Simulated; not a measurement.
Problem. Method: scalar-relativistic Kohn-Sham, LDA (Slater exchange, Perdew-Wang correlation), spin-polarised, spherical densities, finite nucleus; open shells are filled with parallel spins first (spin-orbit coupling, left out, can overturn this in heavy ions); Fermi nuclear charge, rms radius of each element as measured or else 0.836 A^(1/3) + 0.57 fm; computed with a radial shooting solver on a logarithmic mesh with Libxc functionals. Response by self-consistent Sternheimer equations with the Hartree and adiabatic LDA kernel, the relativistic mass of each level held fixed and spin-orbit coupling left out. For heavy and open-shell atoms this level of theory can miss by tens of per cent. Estimate the static dipole polarisabilities of Cu+ ([Ar] 3d10) and Pr2+ ([Xe] 4f3) and the C6 coefficients of the three pairs.

Solution. alpha = 8.170 and 15.74 bohr^3; C6 = 27.94 (Cu+-Cu+), 44.13 (Cu+-Pr2+), 71.08 (Pr2+-Pr2+) hartree bohr^6.

Of two timed runs behind this, the shorter took 1.3 s of wall time and the longer 2.7 s, on one thread (processor not recorded).
